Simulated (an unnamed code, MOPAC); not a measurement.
System: PO, net charge 0, doublet state. SMILES: O=[P]
Geometry from a B3LYP-D3(BJ)/def2-TZVP (unnamed code) optimisation:
```
P
O 1 1.4798
```
Charge 0, spin multiplicity 2.

Wanted: vertical ionisation energy to the singlet, in eV. Set-up: 6-31G* and kin with 6d, 5d where marked; each state is the SCF solution reached for its charge and spin; open shells spin-unrestricted; no spin-orbit coupling; non-relativistic. Ab initio and DFT rows: single points at B3LYP-D3(BJ) geometries (unnamed code). Semi-empirical rows: differences of heats of formation at the shared geometry for vertical values.

```csv
species,coefficient,"E at B3LYP/6-31G* (unnamed code), Eh","E at B3LYP/def2-TZVPD (unnamed code), Eh","heat of formation at MNDO (MOPAC), kcal/mol"
"charge 1, singlet",+1,-416.21935,-416.28791,186.82
"charge 0, doublet",-1,-416.53016,-416.60716,-18.23
```

 1 Eh = 27.2114 eV and 1 eV = 23.0605 kcal/mol.

Q: Compute it at each level from the table.

A: 
- B3LYP/6-31G*: the sum of coefficient times E is 0.31081 Eh, or 8.458 eV. Result: 8.46 eV.
- B3LYP/def2-TZVPD: the sum of coefficient times E is 0.31925 Eh, or 8.687 eV. Result: 8.69 eV.
- MNDO: the sum of coefficient times heat of formation is 205.05 kcal/mol, or 8.89 eV.
